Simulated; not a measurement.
Two structures, one formula

The two ends of one reaction step of C2H9BrSi, closed shell (PBE0-D4/def2-TZVP).

A:

| atom | x (Å) | y (Å) | z (Å) |
| --- | --- | --- | --- |
| Si1 | -1.4384 | -0.9958 | -0.4714 |
| C2 | 1.3123 | 1.1948 | 1.5855 |
| H3 | -2.3935 | -1.9646 | -1.0620 |
| H4 | -0.9819 | -1.4925 | 0.8490 |
| C5 | -0.0137 | -0.6517 | -1.6120 |
| H6 | 0.3125 | 1.5314 | 1.3119 |
| Br7 | -2.5763 | 0.8866 | -0.1015 |
| H8 | 1.5992 | 1.6463 | 2.5348 |
| H9 | 2.0237 | 1.4935 | 0.8152 |
| H10 | 1.3176 | 0.1094 | 1.6872 |
| H11 | -0.3702 | -0.2633 | -2.5679 |
| H12 | 0.5439 | -1.5739 | -1.7988 |
| H13 | 0.6648 | 0.0800 | -1.1699 |

B:

Si1  (0.031, -0.830, 0.239)
C2  (0.973, 0.376, 1.310)
H3  (-1.430, -0.731, 0.571)
H4  (0.430, -2.229, 0.558)
C5  (0.259, -0.484, -1.582)
H6  (-2.196, 0.945, 0.260)
Br7  (-2.508, 2.302, -0.068)
H8  (0.650, 1.402, 1.115)
H9  (2.046, 0.315, 1.108)
H10  (0.818, 0.167, 2.371)
H11  (-0.076, 0.526, -1.830)
H12  (-0.309, -1.190, -2.191)
H13  (1.313, -0.569, -1.861)
(Å)

Program: an electronic-structure code. Basis: def2-TZVPP. Cores are frozen in the correlated methods. Filled d shells of the heavier atoms are correlated. The def2 sets are not built for correlating such inner shells, so the correlated values are less sure here. B3LYP uses VWN-RPA correlation.

(1) Which structure is lower at CCSD(T), and by how much? (To be estimated.)

No T1 diagnostic of these runs exceeds 0.008.

Answers

(1) By the calculation: A, by 99.2 kJ/mol (electronic energy, against the other). By their contacts, A is a complex of CH₅BrSi ([CH3][SiH2][Br]) + CH₄ and B is a complex of C₂H₈Si (C[SiH2]C) + HBr.

All methods give the same order:

```tsv
method	E(B) − E(A) (kJ/mol)
SPW92	84.2
PBE-D4	95.8
BLYP-D4	97.4
r2SCAN-D4	101.8
B97M-V	99.6
PBE0-D4	100.0
B3LYP-D4	101.0
r2SCAN0-D4	104.2
BHLYP-D4	107.1
CAM-B3LYP-D4	99.5
wB97X-V	101.9
wB97M-V	101.6
B2PLYP	103.5
PBE-QIDH	103.8
RPA on PBE	97.7
HF	118.5
MP2	103.9
CCSD	100.9
CCSD(T)	99.2
```

Labels in which every atom is bracketed show which atoms are joined, not bond orders.

For scale, one of the runs: CCSD(T)/def2-TZVPP, 278 basis functions, launched by `dft run in.yaml --threads 8 --pin off --events-out ev --progress --plain --max-ram 19148MiB`. The run took 3 min on 8 CPU threads of an Arm Neoverse V2 (shared host), with 7.8 GiB of host memory at its peak.
